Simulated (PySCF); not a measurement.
A side-by-side comparison of computed properties.

First species: C6H9NS2.
Structure used (GFN2-xTB), in Å, numbered top down from 1:
```
atom  x, y, z in Å
C1    -2.392   -1.216    0.078
N2    -0.966   -0.995    0.070
C3    -0.448    0.252   -0.188
C4    -1.103    1.488    0.074
C5    -0.324    2.566   -0.189
S6     1.231    2.142   -0.771
C7     0.831    0.448   -0.654
S8     1.959   -0.813   -1.109
C9     3.001   -0.853    0.390
H10   -2.851   -0.600    0.851
H11   -2.866   -0.985   -0.885
H12   -2.578   -2.261    0.318
H13   -0.425   -1.731   -0.366
H14   -2.108    1.565    0.446
H15   -0.574    3.601   -0.071
H16    3.719   -1.654    0.250
H17    2.375   -1.049    1.255
H18    3.511    0.101    0.490
```

Second species: C6H14OP2.
Geometry (GFN2-xTB, Å), atoms numbered from 1 in this order:
```
atom  x, y, z in Å
C1     3.3719    0.6237   -0.3155
P2     2.2974   -0.0953    0.9653
O3     1.6138    0.8911    1.8039
C4     1.1936   -1.2977    0.1326
P5     0.2972   -0.3970   -1.2304
C6    -0.9837    0.4455   -0.1979
C7    -2.1994    1.0100   -0.9565
C8    -3.1152    0.4045    0.1160
C9    -1.9347   -0.4127    0.6593
H10    4.1261    1.2305    0.1838
H11    2.7586    1.2710   -0.9427
H12    3.8476   -0.1413   -0.9217
H13    3.1614   -0.9287    1.6850
H14    0.4992   -1.7115    0.8675
H15    1.7942   -2.0956   -0.3076
H16   -0.5050   -1.4966   -1.5789
H17   -0.4778    1.2098    0.3966
H18   -2.3336    0.5482   -1.9350
H19   -2.2361    2.0912   -1.0690
H20   -3.9630   -0.1711   -0.2504
H21   -3.4711    1.1466    0.8270
H22   -1.7725   -0.3680    1.7341
H23   -1.9736   -1.4567    0.3449
```

Levels: PBE0/pcSseg-1 for dipole moment, HOMO energy, LUMO energy and HOMO–LUMO gap; GFN2-xTB for rotational constant A and rotational constant C. Geometries: GFN2-xTB. Each species is one conformer at its optimised geometry, gas phase, non-relativistic unless stated. Electronic properties by PySCF.

The conformers computed, where there is a choice (atom-mapped SMILES and torsion angles):
- `[CH3:1][NH:2][c:3]1[cH:4][cH:5][s:6][c:7]1[S:8][CH3:9]`: C1–N2–C3–C4 28°, S6–C7–S8–C9 80°
- `[CH3:1][P@@H:2](=[O:3])[CH2:4][PH:5][CH:6]1[CH2:7][CH2:8][CH2:9]1`: C1–P2–C4–P5 -56°, P2–C4–P5–C6 -79°, C4–P5–C6–C7 -164°

| property | column X | column Y |
| --- | --- | --- |
| dipole moment | 2.08 D | 2.92 D |
| HOMO energy | -5.65 eV | -6.94 eV |
| LUMO energy | -0.51 eV | 0.50 eV |
| HOMO–LUMO gap | 5.14 eV | 7.44 eV |
| rotational constant A | 1.401 GHz | 2.222 GHz |
| rotational constant C | 0.682 GHz | 0.604 GHz |

Question: Which column belongs to which species?

Answer: Column X is the first species and column Y the second. The first has 18 atoms and 84 electrons, the second 23 and 88.

Question: How does each property change from the first species to the second?

Answer: dipole moment +0.84 D; HOMO energy -1.29 eV; LUMO energy +1.01 eV; HOMO–LUMO gap +2.30 eV; rotational constant A +0.821 GHz; rotational constant C -0.078 GHz.

On the first: In atomic units the dipole is 0.82 e·bohr (1 au = 2.5417 D).

On the second: The dipole equals about 9.8 × 10⁻³⁰ C·m (1 D = 3.33564 × 10⁻³⁰ C·m).

Cost: of two timed runs behind this (PBE0/pcSseg-1 NMR shielding; inputs of 18 to 23 atoms), the shorter took 51 s of wall time and the longer 3.1 min, on one thread of Arm Neoverse V1 (where recorded). Some hosts were shared with other jobs.
